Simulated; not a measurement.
Fr3+, 84 electrons, occupied as [Hg] 6p4.

Method: scalar-relativistic Kohn-Sham, PBEsol, spin-polarised, spherical densities, finite nucleus; open shells are filled with parallel spins first (spin-orbit coupling, left out, can overturn this in heavy ions); Fermi nuclear charge, rms radius 5.6951 fm; computed with a radial shooting solver on a logarithmic mesh with Libxc functionals.

Energy parts (hartree):
total: -24240.1364
kinetic: 27880.3575
electron-nucleus: -60786.3851
Hartree: 9086.6471
exchange-correlation: -420.7560

Orbitals (lengths in bohr, moments of r in powers of bohr; r(max) is where P^2 peaks):
\begin{tabular}{lrrrrr}
orbital & occ. & eigenvalue (hartree) & <r> & r(max) & <1/r> \\ \hline
1s up & 1 & -3722.843 & 0.01481 & 0.008958 & 111.3 \\
1s down & 1 & -3722.840 & 0.01481 & 0.008958 & 111.3 \\
2s up & 1 & -681.9945 & 0.06224 & 0.05255 & 26.20 \\
2s down & 1 & -681.9934 & 0.06224 & 0.05255 & 26.20 \\
2p up & 3 & -577.0334 & 0.05720 & 0.04427 & 22.50 \\
2p down & 3 & -577.0317 & 0.05720 & 0.04427 & 22.50 \\
3s up & 1 & -169.0109 & 0.1605 & 0.1484 & 9.694 \\
3s down & 1 & -169.0095 & 0.1605 & 0.1484 & 9.694 \\
3p up & 3 & -139.4135 & 0.1635 & 0.1497 & 8.637 \\
3p down & 3 & -139.4119 & 0.1635 & 0.1497 & 8.637 \\
3d up & 5 & -111.4216 & 0.1484 & 0.1221 & 8.064 \\
3d down & 5 & -111.4201 & 0.1484 & 0.1221 & 8.064 \\
4s up & 1 & -41.65723 & 0.3503 & 0.3317 & 4.207 \\
4s down & 1 & -41.65495 & 0.3503 & 0.3317 & 4.207 \\
4p up & 3 & -31.96384 & 0.3752 & 0.3520 & 3.747 \\
4p down & 3 & -31.96140 & 0.3752 & 0.3520 & 3.747 \\
4d up & 5 & -21.43872 & 0.3914 & 0.3562 & 3.380 \\
4d down & 5 & -21.43602 & 0.3914 & 0.3562 & 3.380 \\
4f up & 7 & -10.01067 & 0.3971 & 0.3141 & 3.019 \\
4f down & 7 & -10.00775 & 0.3971 & 0.3141 & 3.019 \\
5s up & 1 & -9.17101 & 0.7496 & 0.7037 & 1.842 \\
5s down & 1 & -9.16487 & 0.7496 & 0.7038 & 1.842 \\
5p up & 3 & -6.30188 & 0.8471 & 0.7822 & 1.590 \\
5p down & 3 & -6.29562 & 0.8466 & 0.7823 & 1.591 \\
5d up & 5 & -3.14133 & 1.032 & 0.9067 & 1.275 \\
5d down & 5 & -3.12945 & 1.028 & 0.9062 & 1.279 \\
6s up & 1 & -2.03330 & 1.711 & 1.564 & 0.7591 \\
6s down & 1 & -1.98106 & 1.702 & 1.554 & 0.7655 \\
6p up & 3 & -1.38176 & 2.067 & 1.869 & 0.6173 \\
6p down & 1 & -1.32175 & 2.072 & 1.861 & 0.6176 \\
\end{tabular}

The highest occupied level is 6p down at -35.967 eV. Spin moment in Bohr magnetons: 2. The electron density at the nucleus is 4.453e+06 e/bohr^3 (large components only). The density falls to 0.001 e/bohr^3 at r = 3.75 bohr. Summed over all electrons, <r^2> = 49.93 bohr^2, which gives a Langevin (diamagnetic) susceptibility term of -39.5 x 10^-6 cm^3/mol. For comparison, the ionisation energy in NIST's Atomic Spectra Database is 39 eV (theoretical). In exact Kohn-Sham theory the highest level is minus the ionisation energy, but local and semilocal functionals leave it too shallow, through self-interaction and a potential that decays too fast; potentials with the right tail come closer.

Cost: the calculation behind this took 0.39 s of wall time on one thread (processor not recorded).
